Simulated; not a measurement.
The numbers below are computed, except where a source is named.
The sulfur ion S2+, 14 electrons, occupied as [Ne] 3s2 3p2.

Level of theory: scalar-relativistic Kohn-Sham, MS2 meta-GGA, spin-unpolarised, spherical densities, finite nucleus; meta-GGA in the generalised Kohn-Sham scheme; Fermi nuclear charge, rms radius 3.2611 fm (a radial shooting solver on a logarithmic mesh with Libxc functionals).

Energy parts (hartree):
part                      energy
total                 -397.94863
kinetic                399.50992
electron-nucleus      -936.11714
Hartree                163.59150
exchange-correlation   -24.93291

Orbitals (lengths in bohr, moments of r in powers of bohr):
| orbital | occ. | eigenvalue (hartree) | <r> |
|---|---|---|---|
| 1s | 2 | -89.71967 | 0.09674 |
| 2s | 2 | -8.89408 | 0.4753 |
| 2p | 6 | -6.75459 | 0.4413 |
| 3s | 2 | -1.47523 | 1.584 |
| 3p | 2 | -1.02823 | 1.767 |

The highest occupied level is 3p at -27.980 eV. The density falls to 0.001 e/bohr^3 at r = 3.38 bohr. For comparison, the ionisation energy in NIST's Atomic Spectra Database is 34.86 eV (semi-empirical). In exact Kohn-Sham theory the highest level is minus the ionisation energy, but local and semilocal functionals leave it too shallow, through self-interaction and a potential that decays too fast; potentials with the right tail come closer. Summed over all electrons, <r^2> = 15.01 bohr^2, which gives a Langevin (diamagnetic) susceptibility term of -11.9 x 10^-6 cm^3/mol. The electron density at the nucleus is 2959 e/bohr^3 (large components only).

Beside tabulated values, note that spin-unpolarised runs miss the spin-polarisation part of the exchange energy of open shells.

Run time: the run behind this needed 0.07 s of wall time on one thread (processor not recorded).
